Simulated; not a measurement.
A set of 12 reactions (ligand exchange), with CCSD(T)/CBS values in kJ/mol:

```tsv
reaction	ΔE
`O=C[NH][SbH2]` + H₂S → `[SH][SbH2]` + `NC=O`	-44.2
`[CH3][GaH][GeH2][F]` + HCl → `[F][GeH2][Cl]` + `[CH3][GaH2]`	-36.8
`F[SiH2]O[SiH](F)F` + `C=N` → `C=N[SiH](F)F` + `O[SiH2]F`	84.0
`BN[SiH2]O` + `[SiH3]CS` → `O[SiH2]SC[SiH3]` + `BN`	-4.1
`NC([SiH3])[SiH2]O` + `[NH2][GeH2][OH]` → `O[SiH2][NH][GeH2][OH]` + `NC[SiH3]`	-88.4
`BOB[SiH2][AlH2]` + `CS[SiH2]O` → `BO[SiH2]SC` + `OB[SiH2][AlH2]`	-21.1
`BC1[SiH2][Se]1` + `[SiH3]N[SiH3]` → `BN([SiH3])[SiH3]` + `C1[SiH2][Se]1`	-85.0
`C[O][AlH][NH2]` + `O[SiH2][SiH3]` → `[NH2][AlH][O][SiH2][SiH3]` + CH₃OH	-33.1
`NC1=C[SiH]1[SiH3]` + `N[SiH](O)Cl` → `N[SiH](Cl)O[SiH3]` + `NC1=C[SiH2]1`	-98.6
`C[S][SnH]([Cl])[Cl]` + H–F → `[F][SnH]([Cl])[Cl]` + CH₃SH	22.3
`[F][Zn][CH2][SiH3]` + `[OH][GeH2][F]` → `[F][GeH2][O][SiH3]` + `[CH3][Zn][F]`	-93.5
`O[SiH](O)S[SiH](O)F` + `O[SiH2]O` → `O[SiH2]O[SiH](O)O` + `O[SiH](F)S`	-58.9
```

Isolated molecules relaxed with PBE0-D4/def2-TZVP; ΔE leaves out vibrations. CCSD(T)/CBS is the MP2 limit (def2-TZVPP, def2-QZVPP) plus CCSD(T) − MP2 in def2-TZVPP, frozen cores. This one scheme is used for every species. DFT in def2-TZVPP. B3LYP here is the variant with VWN-RPA as its local correlation; programs differ in this. def2 core potentials past Kr. For Ga, Ge, Sb, Se, Sn outer-core shells are correlated without core-valence functions, which leaves a few kJ/mol of doubt a bond. Scalar relativity is left out up to krypton. One conformer a species, not always the lowest.

(1) Give the mean, mean absolute and largest difference (level minus CCSD(T)/CBS, kJ/mol) for: r2SCAN-D4, PBE0-D4, ωB97X-V, ωB97M-V, PBE, r2SCAN, PBE0, B3LYP, MP2/def2-TZVPP, SCS-MP2/def2-TZVPP, CCSD/def2-TZVPP, HF/def2-QZVPP, SCS-MP2/def2-QZVPP, CCSD/CBS(def2). (Best estimate.)

The largest T1 diagnostic in the set is 0.017, for `BOB[SiH2][AlH2]` (customary mark 0.02).

CCSD(T)/CBS is a level of theory with its own doubt, and the functionals carry their triple-zeta basis error, so these figures describe this set and don't rank the functionals.

Answers

(1) The calculation gave: 
```json
{"level": "r2SCAN-D4", "mean": "0.0", "mean absolute": "5.0", "largest": "-10.7"}
{"level": "PBE0-D4", "mean": "2.5", "mean absolute": "6.8", "largest": "17.8"}
{"level": "ωB97X-V", "mean": "-2.0", "mean absolute": "2.9", "largest": "-15.2"}
{"level": "ωB97M-V", "mean": "-1.7", "mean absolute": "2.6", "largest": "-9.8"}
{"level": "PBE", "mean": "4.4", "mean absolute": "11.5", "largest": "28.4"}
{"level": "r2SCAN", "mean": "-0.2", "mean absolute": "5.4", "largest": "-13.3"}
{"level": "PBE0", "mean": "1.9", "mean absolute": "7.5", "largest": "18.7"}
{"level": "B3LYP", "mean": "-2.3", "mean absolute": "5.6", "largest": "-22.5"}
{"level": "MP2/def2-TZVPP", "mean": "-0.6", "mean absolute": "2.9", "largest": "-7.0"}
{"level": "SCS-MP2/def2-TZVPP", "mean": "-2.8", "mean absolute": "4.5", "largest": "-11.0"}
{"level": "CCSD/def2-TZVPP", "mean": "-1.8", "mean absolute": "3.8", "largest": "-8.1"}
{"level": "HF/def2-QZVPP", "mean": "-11.6", "mean absolute": "16.3", "largest": "-31.8"}
{"level": "SCS-MP2/def2-QZVPP", "mean": "-2.9", "mean absolute": "3.9", "largest": "-12.0"}
{"level": "CCSD/CBS(def2)", "mean": "-1.3", "mean absolute": "2.3", "largest": "-5.4"}
```

Wall-clock times of runs on species here (2 to 14 atoms): PBE0-D4/def2-TZVPP single point (48 runs), 0.15 to 16 s each on 2 to 4 threads, plus one NVIDIA H100 GPU for 4 of the runs; wB97X-V/def2-TZVPP single point (48 runs), 0.4 to 15 s each on 2 to 4 threads, plus one NVIDIA H100 GPU for 4 of the runs; wB97M-V/def2-TZVPP single point (48 runs), 0.55 to 21 s each on 2 to 4 threads, plus one NVIDIA H100 GPU for 4 of the runs; CCSD(T)/def2-QZVPP single point (10 runs), 0.75 to 87 s each on 2 to 4 threads, plus one NVIDIA H100 GPU for 3 of the runs; PBE0-D4/def2-TZVP relaxation (48 runs), 0.6 s to 4.3 min each on 2 to 4 threads, plus one NVIDIA H100 GPU for 4 of the runs; PBE0-D4/def2-TZVP vibrational analysis (35 runs), 1.2 s to 3.5 min each on 2 to 4 threads, plus one NVIDIA H100 GPU for one of the runs. They ran on various AMD EPYC, Arm Neoverse and Intel Xeon processors (where recorded). Some hosts and some GPUs were shared with other jobs. The program was a development build.
